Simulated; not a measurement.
Reactions of `C=C[SiH2]S`.

Calculated with an electronic-structure code (gas phase, PBE0-D4/def2-TZVP geometries, no zero-point term in ΔE). CCSD(T)/CBS adds triple-zeta CCSD(T) − MP2 to the extrapolated MP2 energy (def2 sets, frozen cores). This one scheme is used for every species. Functionals use def2-TZVPP. B3LYP here is the variant with VWN-RPA as its local correlation; programs differ in this. Elements past krypton have def2 core potentials. For Ge, I outer-core shells are correlated without core-valence functions, which leaves a few kJ/mol of doubt a bond. Scalar relativity is left out up to krypton. Each species was taken in one conformer, which may not be the lowest.

```tsv
reaction	B3LYP-D4 (kJ/mol)	MP2/CBS(def2) (kJ/mol)	HF/CBS(def2) (kJ/mol)	CCSD(T)/CBS(def2) (kJ/mol)
`C=C[SiH2]S` + HI → `C=C[SiH2]I` + H₂S	-27	-37	-32	-31
`C=C[SiH2]S` → `C=CS[SiH3]`	43	46	52	48
`C=C[SiH2]S` + CH₃SH → `CS[SiH2]S` + `C=C`	-61	-65	-53	-61
`C=C[SiH2]S` + `C[SiH](F)Cl` → `C=C[Si](C)(F)Cl` + `[SiH3]S`	-5	-2	-1	-4
`C=C[SiH2]S` + `OCS` → `OCS[SiH2]S` + `C=C`	-73	-74	-53	-70
`C=C[SiH2]S` → `S[SiH]1CC1`	45	29	71	39
`C=C[SiH2]S` + `O[SiH2][CH2][GeH3]` → `O[SiH2]C[SiH2]S` + `C=[CH][GeH3]`	4	4	3	3
`C=C[SiH2]S` + `O[SiH3]` → `[SiH3]O[SiH2]S` + `C=C`	-115	-112	-131	-113
`C=C[SiH2]S` + `O[SiH2][SiH3]` → `[SiH3][SiH2]O[SiH2]S` + `C=C`	-118	-114	-128	-115
`C=C[SiH2]S` + H₂ → `[SiH3]S` + `C=C`	-13	-4	-38	-12
```

Largest T1 diagnostic: 0.012, for `[SiH3][SiH2]O[SiH2]S`.

Wall times of runs on species here (2 to 13 atoms): PBE0-D4/def2-TZVPP single point (22 runs), 0.05 to 6.5 s each on 2 to 4 threads, plus one NVIDIA H100 GPU for one of the runs; PBE0-D4/def2-TZVP vibrational analysis (18 runs), 0.15 s to 4.9 min each on 2 to 4 threads. They ran on various AMD EPYC, Arm Neoverse and Intel Xeon processors (where recorded). Some hosts and some GPUs were shared with other jobs. The program was a development build.
